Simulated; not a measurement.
Reaction (formal exchange of groups at the Si–C bond): `[SiH3]C(Cl)Br` + `C/N=C(\C)[SiH3]` → `C/C([SiH3])=N\[SiH3]` + `CC(Cl)Br`

Computed with an electronic-structure code on PBE0-D4/def2-TZVP structures; ΔE is electronic, products minus reactants. CCSD(T)/CBS adds triple-zeta CCSD(T) − MP2 to the extrapolated MP2 energy (def2 sets, frozen cores). Double bonds are as drawn, so ΔE can hold a change between cis and trans. Functionals use def2-TZVPP. B3LYP here is the variant with VWN-RPA as its local correlation; programs differ in this. For Br outer-core shells are correlated without core-valence functions, which leaves a few kJ/mol of doubt a bond. Scalar relativity is left out up to krypton.

`[SiH3]C(Cl)Br`:

```xyz
8

Si    0.321   -0.503    0.785
C    -0.270    0.325   -0.813
Cl   -2.035    0.446   -0.813
Br    0.577    2.069   -0.963
H     1.799   -0.626    0.731
H    -0.103    0.347    1.920
H    -0.303   -1.848    0.869
H     0.015   -0.210   -1.716
```

`C/N=C(\C)[SiH3]`:

Z-matrix (Å, degrees):
```
C
N 1 1.447
H 1 1.097 2 111.6
H 1 1.090 2 109.4 3 119.8
H 1 1.097 2 111.9 3 -120.0
C 2 1.273 1 118.7 3 61.8
Si 6 1.887 2 116.0 1 -180.0
C 6 1.506 2 124.5 1 0.0
H 7 1.490 6 109.2 2 -121.8
H 7 1.490 6 109.2 2 121.5
H 7 1.480 6 110.6 2 -0.1
H 8 1.095 6 110.7 2 60.0
H 8 1.095 6 110.7 2 -58.5
H 8 1.091 6 112.1 2 -179.3
```

`C/C([SiH3])=N\[SiH3]`:

Cartesian coordinates in Å:
```
C -0.574 -0.750 -1.227
C -0.152 0.285 -0.226
Si -0.504 2.134 -0.554
N 0.446 0.070 0.869
Si 1.016 -1.355 1.674
H -1.656 -0.698 -1.383
H -0.304 -1.761 -0.915
H -0.115 -0.537 -2.198
H -1.263 2.336 -1.820
H 0.795 2.847 -0.650
H -1.293 2.672 0.581
H 2.477 -1.180 1.867
H 0.338 -1.400 2.993
H 0.789 -2.664 0.990
```

`CC(Cl)Br`:

Z-matrix (Å, degrees):
```
C
C 1 1.503
H 1 1.090 2 110.7
H 1 1.091 2 109.8 3 120.3
H 1 1.092 2 109.4 3 -119.9
Cl 2 1.770 1 111.2 3 61.3
Br 2 1.948 1 110.6 3 -62.1
H 2 1.086 1 112.9 3 -179.0
```

```csv
level,ΔE (kcal/mol),difference from CCSD(T)/CBS
PBE-D4,-17.3,0.7
r2SCAN-D4,-18.8,-0.8
PBE0-D4,-17.9,0.1
B3LYP-D4,-18.9,-0.9
ωB97X-V,-17.8,0.2
ωB97M-V,-18.0,0.0
B2PLYP,-19.0,-1.0
PBE,-17.4,0.6
r2SCAN,-18.7,-0.7
PBE0,-18.0,0.0
B3LYP,-19.0,-1.0
HF/def2-TZVPP,-21.0,-3.0
MP2/def2-TZVPP,-18.7,-0.7
SCS-MP2/def2-TZVPP,-18.6,-0.6
CCSD/def2-TZVPP,-18.2,-0.2
CCSD(T)/def2-TZVPP,-17.9,0.1
HF/def2-QZVPP,-21.1,-3.1
MP2/def2-QZVPP,-18.8,-0.8
SCS-MP2/def2-QZVPP,-18.8,-0.8
HF/CBS(def2),-21.1,-3.1
MP2/CBS(def2),-18.8,-0.8
CCSD/CBS(def2),-18.3,-0.3
CCSD(T)/CBS,-18.0,0
```

Largest T1 diagnostic among the species: 0.013.

In def2-TZVPP, CCSD(T) changes the Hartree–Fock value by +3.1 kcal/mol (the triples alone add +0.4 kcal/mol) and MP2 changes it by +2.3 kcal/mol.

CCSD(T)/CBS has its own doubt, a few kJ/mol and more with outer-core shells, so smaller differences from it don't rank the levels.

Wall times of runs on species here (8 to 14 atoms): PBE-D4/def2-TZVPP single point (4 runs), 1.9 to 3.1 s each; B3LYP-D4/def2-TZVPP single point (4 runs), 3.6 to 6 s each; wB97X-V/def2-TZVPP single point (4 runs), 5.5 to 9.5 s each; wB97M-V/def2-TZVPP single point (4 runs), 7.5 to 14 s each; PBE0-D4/def2-TZVP relaxation (4 runs), 17 to 54 s each; CCSD(T)/def2-TZVPP single point (4 runs), 90 s to 4.8 min each. They ran on 4 threads of various Arm Neoverse and Intel Xeon processors (where recorded). Some hosts were shared, so the times are rough. The program was a development build.
